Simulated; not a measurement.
The numbers below are computed, except where a source is named.
Pa16+, 75 electrons, occupied as [Xe] 4f14 5d7 (the NIST ground configuration). Code: a radial shooting solver on a logarithmic mesh with Libxc functionals. Model: Dirac Kohn-Sham, LDA (Slater exchange, Perdew-Wang correlation), spin-unpolarised, spherical densities, finite nucleus; open shells are shared between the two j in proportion to 2j + 1; Fermi nuclear charge, rms radius 5.6995 fm.

Spin-orbit splittings of the eigenvalues, e(l+1/2) - e(l-1/2), with zeta = 2 splitting/(2l+1) and mean radii in bohr:

shell	occ.	splitting (eV)	zeta (eV)	<r> j=l-1/2	<r> j=l+1/2
2p	6	3622	2414	0.04662	0.05670
3p	6	832.2	554.8	0.1406	0.1588
3d	10	170.1	68.04	0.1370	0.1424
4p	6	216.8	144.5	0.3238	0.3600
4d	10	40.14	16.06	0.3568	0.3677
4f	14	10.42	2.978	0.3570	0.3623
5p	6	54.62	36.41	0.6924	0.7607
5d	7	8.986	3.594	0.8255	0.8457

Time and hardware: the calculation behind this took 0.14 s of wall time on one thread of Arm Neoverse V2. The host was shared, so the time is rough.
